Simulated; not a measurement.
Reaction (cleavage of the Si–B bond): `CN([SiH3])B[SiH3]` + `B[Si](O)(F)Cl` → `B[Si](F)(Cl)O[SiH3]` + `BN(C)[SiH3]`

Gas-phase electronic energies from the program, PBE0-D4/def2-TZVP geometries. CBS: MP2 limit from def2 TZ/QZ plus the TZ coupled-cluster correction, frozen cores. Functionals use def2-TZVPP. B3LYP here is the variant with VWN-RPA as its local correlation; programs differ in this. Each species was taken in one conformer, which may not be the lowest.

`CN([SiH3])B[SiH3]`:

Z-matrix (Å, degrees):
```
C
N 1 1.461
H 1 1.090 2 109.7
H 1 1.095 2 111.0 3 -120.0
H 1 1.095 2 111.0 3 120.0
Si 2 1.753 1 114.6 3 -179.4
B 2 1.397 1 121.4 3 0.6
H 6 1.487 2 109.2 1 -58.7
H 6 1.479 2 109.3 1 -179.7
H 6 1.487 2 109.2 1 59.3
Si 7 2.029 2 124.9 1 179.9
H 7 1.204 2 116.7 1 -0.1
H 11 1.493 7 112.6 2 -60.5
H 11 1.490 7 110.1 2 179.9
H 11 1.493 7 112.6 2 60.4
```

`B[Si](O)(F)Cl`:

Cartesian coordinates in Å:
```
B -0.305 0.889 1.200
Si -0.090 -0.391 -0.313
O 1.452 -0.508 -0.807
F -0.648 -1.857 -0.029
Cl -1.295 0.373 -1.797
H -1.175 0.743 2.003
H 0.386 1.859 1.266
H 1.675 -1.108 -1.523
```

`B[Si](F)(Cl)O[SiH3]`:

Cartesian coordinates in Å:
```
B -1.542 1.657 1.100
Si 0.046 0.472 0.865
F 0.416 -0.369 2.164
Cl 1.598 1.788 0.563
O -0.056 -0.553 -0.373
Si 0.721 -1.552 -1.426
H -2.140 2.047 0.143
H -1.860 2.052 2.179
H 0.162 -2.917 -1.273
H 0.480 -1.061 -2.803
H 2.176 -1.564 -1.139
```

`BN(C)[SiH3]`:

Z-matrix (Å, degrees):
```
C
N 1 1.458
H 1 1.090 2 109.8
H 1 1.095 2 111.1 3 120.0
H 1 1.095 2 111.1 3 -120.0
Si 2 1.751 1 115.8 3 -180.0
B 2 1.396 1 121.9 3 0.1
H 6 1.488 2 109.3 1 -58.8
H 6 1.488 2 109.3 1 58.7
H 6 1.479 2 109.3 1 180.0
H 7 1.197 2 119.3 1 180.0
H 7 1.200 2 119.3 1 -0.0
```

(1) Is it downhill or uphill in electronic energy at CCSD(T)/CBS, and by how much? (Best estimate.)

(2) What do these levels give: PBE0-D4, B3LYP-D4, r2SCAN, CCSD/def2-TZVPP, MP2/CBS(def2), CCSD/CBS(def2)? (Best estimate.)

Largest T1 diagnostic among the species: 0.013.

Results:

(1) The calculation gave: Downhill: ΔE = -29.6 kcal/mol.

(2) The program gave: PBE0-D4 -25.6, B3LYP-D4 -29.9, r2SCAN -28.0, CCSD/def2-TZVPP -30.5, MP2/CBS(def2) -31.3, CCSD/CBS(def2) -30.8 kcal/mol.

From PBE to PBE0 (25 % exact exchange), in def2-TZVPP and without D4, ΔE moves by −2.2 kcal/mol. In def2-TZVPP, CCSD(T) changes the Hartree–Fock value by +8.3 kcal/mol (the triples alone add +1.2 kcal/mol) and MP2 changes it by +6.6 kcal/mol.

Wall-clock times of runs on species here (8 to 15 atoms): PBE0-D4/def2-TZVPP single point (4 runs), 1.6 to 5.5 s each on 2 to 4 threads; B3LYP-D4/def2-TZVPP single point (4 runs), 2.6 to 8.5 s each on 2 to 4 threads; PBE0-D4/def2-TZVP relaxation (4 runs), 13 s to 3.1 min each on 2 to 4 threads; PBE0-D4/def2-TZVP vibrational analysis (2 runs), 2.4 to 3.8 min each on 2 threads; CCSD(T)/def2-TZVPP single point (4 runs), 2.5 to 11 min each on 2 to 4 threads. They ran on various AMD EPYC and Arm Neoverse processors (where recorded). Some hosts were shared with other jobs. The program was a development build.
